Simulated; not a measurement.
`CS[Si]O[SiH3]` and `CS[Si]O` differ in one atom or group.

PBE0-D4/def2-TZVP geometries, multiplicity 1. Each molecule was computed in one conformer, which needn't be the lowest.

| property | `CS[Si]O[SiH3]` |
| --- | --- |
| size of the dipole moment (ωB97M-V/def2-TZVPP) / D | 1.82 |
| HOMO energy (PBE/def2-TZVPP) / eV | -5.64 |
| LUMO energy (ωB97M-V/def2-TZVPP) / eV | 0.32 |
| size of the dipole moment (B3LYP/def2-TZVPP) / D | 1.85 |
| LUMO energy (B3LYP/def2-TZVPP) / eV | -1.78 |
| HOMO–LUMO gap (PBE0/def2-TZVPP) / eV | 5.08 |

**Question.** Give the same properties after the change, and the shifts. (Estimate.)

**Answer.** The program gave:
```json
{"property": "size of the dipole moment (ωB97M-V/def2-TZVPP) / D", "`CS[Si]O`": "1.27", "shift": "-0.55"}
{"property": "HOMO energy (PBE/def2-TZVPP) / eV", "`CS[Si]O`": "-5.71", "shift": "-0.07"}
{"property": "LUMO energy (ωB97M-V/def2-TZVPP) / eV", "`CS[Si]O`": "0.45", "shift": "0.13"}
{"property": "size of the dipole moment (B3LYP/def2-TZVPP) / D", "`CS[Si]O`": "1.38", "shift": "-0.47"}
{"property": "LUMO energy (B3LYP/def2-TZVPP) / eV", "`CS[Si]O`": "-1.68", "shift": "0.10"}
{"property": "HOMO–LUMO gap (PBE0/def2-TZVPP) / eV", "`CS[Si]O`": "5.24", "shift": "0.16"}
```

With PBE0 the HOMO falls by 0.06 eV and the LUMO rises by 0.10 eV, so the gap widens by about 0.16 eV. PBE moves the HOMO by -0.07 eV and ωB97M-V by -0.03 eV. Dipoles are sizes alone; their direction can turn.

B3LYP here is the variant with VWN-RPA as its local correlation; programs differ in this.

Positive LUMOs are unbound, so they and the gaps depend on the basis.

Wall-clock times of runs on species here (8 to 11 atoms): PBE0-D4/def2-TZVPP single point (2 runs), 2.6 to 2.9 s each on 2 to 4 threads; B97M-V/def2-TZVPP single point, 6 s on 4 threads; wB97M-V/def2-TZVPP single point (2 runs), 8 to 8.5 s each on 2 to 4 threads; PBE0-D4/def2-TZVP relaxation (2 runs), 46 to 48 s each on 2 to 4 threads; PBE0-D4/def2-TZVP vibrational analysis, 2.1 min on 4 threads. They ran on AMD EPYC 7R13 or Intel Xeon Platinum 8488C. The hosts were shared with other jobs. The program was a development build.
